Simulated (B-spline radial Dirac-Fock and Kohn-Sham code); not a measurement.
# Auger decay of the L1 hole in At

System: neutral astatine, configuration [Xe] 4f14 5d10 6s2 6p5.

Method: one-electron (LDA, Dirac) transition rates at Dirac-Fock energies. Computed with a radial atomic solver. Kinetic energies are configuration averages from the vacuum level; the two-hole energies are estimated from single-hole states.

| transition | kinetic energy (eV) | width (meV) | share (%) |
| --- | --- | --- | --- |
| L1-L3M4 | 250.4 | 3440 | 25.9 |
| L1-L3M5 | 380.7 | 4350 | 32.8 |
| L1-L2N6 | 462.9 | 202 | 1.5 |
| L1-L2N7 | 469.7 | 269 | 2.0 |
| L1-L3N1 | 2182.3 | 252 | 1.9 |
| L1-L3N2 | 2320.8 | 103 | 0.8 |
| L1-L3N3 | 2473.3 | 135 | 1.0 |
| L1-L3N4 | 2699.2 | 458 | 3.4 |
| L1-L3N5 | 2728.9 | 552 | 4.2 |
| L1-L3N6 | 3032.4 | 346 | 2.6 |
| L1-L3N7 | 3039.3 | 425 | 3.2 |
| L1-M1M2 | 9091.8 | 147 | 1.1 |
| L1-M1M3 | 9681.6 | 230 | 1.7 |
| L1-M1M4 | 10178.8 | 175 | 1.3 |
| L1-M1M5 | 10301.4 | 219 | 1.7 |
| L1-M4M5 | 11707.3 | 307 | 2.3 |

Coster-Kronig rates are the weakest part of this model and often come out 1.5 to 2.5 times too large. The listed channels hold 87 % of the non-radiative rate. Summed by principal shells, of 13.3 eV in all: LLM 58.6 %, LLN 21.9 %, LMM 10.4 %, LMN 4.3 %, LLO 3.2 %, LMO 0.7 %.
